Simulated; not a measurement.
Reactions of `[CH3][Ge][OH]`.

Isolated molecules relaxed with PBE0-D4/def2-TZVP; ΔE leaves out vibrations. CCSD(T)/CBS is the MP2 limit (def2-TZVPP, def2-QZVPP) plus CCSD(T) − MP2 in def2-TZVPP, frozen cores. This one scheme is used for every species. For Br, Ge, Sc outer-core shells are correlated without core-valence functions, which leaves a few kJ/mol of doubt a bond. Scalar relativity is left out up to krypton. One conformer a species, not always the lowest.

```tsv
reaction	CCSD(T)/def2-SVP (kJ/mol)
`[CH3][Ge][OH]` + NH₃ → `[NH2][Ge][OH]` + CH₄	-95
`[CH3][Ge][OH]` + HBr → `[OH][Ge][Br]` + CH₄	-166
`[CH3][Ge][OH]` + `F[CH2][AlH2]` → `[CH3][AlH][CH2]F` + `[OH][GeH]`	-9
`[CH3][Ge][OH]` + `[OH][Sc]([OH])[Cl]` → `C[O][Sc]([OH])[Cl]` + `[OH][GeH]`	56
```

(1) Give the CCSD(T)/CBS values in the same order. (Best estimate.)

Largest T1 diagnostic: 0.016, for `[OH][GeH]`.

## Answers

(1) The calculation gave: -87, -167, -2, 91 kJ/mol.

Wall-clock times of runs on species here: PBE0-D4/def2-TZVP vibrational analysis (11 runs), 1.7 s to 3.1 min each. They ran on 2 to 4 threads of various AMD EPYC, Arm Neoverse and Intel Xeon processors (where recorded). Some shared hosts; development build.
